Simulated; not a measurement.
Reactions of C3H5FSi, SMILES `C#CC[SiH2]F`.

Gas-phase electronic energies from the program, PBE0-D4/def2-TZVP geometries. CCSD(T)/CBS is the MP2 limit (def2-TZVPP, def2-QZVPP) plus CCSD(T) − MP2 in def2-TZVPP, frozen cores. This one scheme is used for every species. DFT in def2-TZVPP. Each species was taken in one conformer, which may not be the lowest.

| reaction | B2PLYP (kJ/mol) | MP2/CBS(def2) (kJ/mol) | CCSD(T)/CBS(def2) (kJ/mol) |
| --- | --- | --- | --- |
| `C#CC[SiH2]F` + `C=CB(Cl)Cl` → `C#CC[SiH](F)Cl` + `C=CBCl` | -22 | -22 | -23 |
| `C#CC[SiH2]F` + H₂ → `C#CC` + `F[SiH3]` | -22 | -8 | -15 |
| `C#CC[SiH2]F` + `BN[SiH3]` → `BN([SiH3])[SiH2]F` + `C#CC` | -54 | -59 | -58 |
| `C#CC[SiH2]F` → `F[SiH]1C=CC1` | -72 | -78 | -80 |
| `C#CC[SiH2]F` → `FC1([SiH3])C=C1` | 291 | 301 | 290 |
| `C#CC[SiH2]F` + `CC(F)Cl` → `C#CC(C)(F)Cl` + `C[SiH2]F` | 13 | 11 | 12 |
| `C#CC[SiH2]F` + `CB[SiH3]` → `F[SiH2]B[SiH3]` + `C#CCC` | 69 | 76 | 67 |
| `C#CC[SiH2]F` + H₂S → `F[SiH2]CS` + `C#C` | 41 | 38 | 36 |
| `C#CC[SiH2]F` + `C1CO1` → `F[SiH2]C1CO1` + `C#CC` | 7 | 9 | 7 |
| `C#CC[SiH2]F` + `[SiH3]NP` → `F[SiH2]NP` + `C#CC[SiH3]` | -16 | -15 | -16 |

Largest T1 diagnostic: 0.013, for `F[SiH2]B[SiH3]`.

Wall times of runs on species here (2 to 12 atoms): PBE0-D4/def2-TZVPP single point (25 runs), 0.05 to 4.1 s each; PBE0-D4/def2-TZVP vibrational analysis (19 runs), 0.15 s to 2.7 min each. They ran on 2 to 4 threads of various AMD EPYC, Arm Neoverse and Intel Xeon processors (where recorded). Some hosts were shared, so the times are rough. The program was a development build.
